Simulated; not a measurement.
The francium ion Fr79+, 8 electrons, occupied as [He] 2s2 2p4. Calculated with a radial shooting solver on a logarithmic mesh with Libxc functionals: scalar-relativistic Kohn-Sham, SCAN, spin-polarised, spherical densities, finite nucleus; open shells are filled with parallel spins first (spin-orbit coupling, left out, can overturn this in heavy ions); meta-GGA in the generalised Kohn-Sham scheme; Fermi nuclear charge, rms radius 5.6951 fm.

Normalised radial functions P(r) = r R(r), r in bohr:

```
   r/bohr * 1s down, o 2s up (the largest magnitude, 7.24, reaches the edge; | marks zero, & curves that meet)
 0.001511                             |    o       *
 0.001676                             |    o        *
  0.00186                             |     o        *
 0.002064                             |     o         *
 0.002309                             |     o          *
 0.002562                             |      o          *
 0.002842                             |      o           *
 0.003179                             |      o            *
 0.003528                             |       o            *
 0.003914                             |       o             *
 0.004343                             |       o              *
 0.004858                             |       o               *
  0.00539                             |        o               *
 0.005981                             |        o                *
  0.00669                             |        o                *
 0.007423                             |       o                  *
 0.008237                             |       o                  *
  0.00914                             |       o                  *
  0.01022                             |      o                   *
  0.01134                             |     o                   *
  0.01259                             |    o                    *
  0.01408                             |   o                    *
  0.01562                             |  o                   *
  0.01733                             |o                    *
  0.01923                            o|                   *
  0.02151                          o  |                 *
  0.02387                        o    |               *
  0.02649                      o      |             *
  0.02963                    o        |          *
  0.03287                  o          |        *
  0.03648                o            |      *
  0.04047               o             |     *
  0.04527              o              |   *
  0.05023             o               |  *
  0.05574             o               | *
  0.06234              o              |*
  0.06917               o             |*
  0.07676                 o           *
  0.08517                   o         *
  0.09526                     o       *
   0.1057                      o      *
   0.1173                        o    *
   0.1312                          o  *
   0.1456                           o *
   0.1615                            o*
   0.1792                            o*
   0.2005                             &
   0.2224                             &
   0.2468                             &
   0.2761                             &
   0.3063                             &
   0.3399                             &
   0.3771                             &
   0.4218                             &
   0.4681                             &
```

1s down: eigenvalue -110225 eV, 0 radial nodes, <r> = 0.0148 bohr, 90 % of the charge inside 0.0272 bohr. 2s up: eigenvalue -26656 eV, 1 radial node at r = 0.0183 bohr, <r> = 0.0608 bohr, 90 % of the charge inside 0.0945 bohr.

Time and hardware: the calculation behind this took 0.1 s of wall time on one thread (processor not recorded).
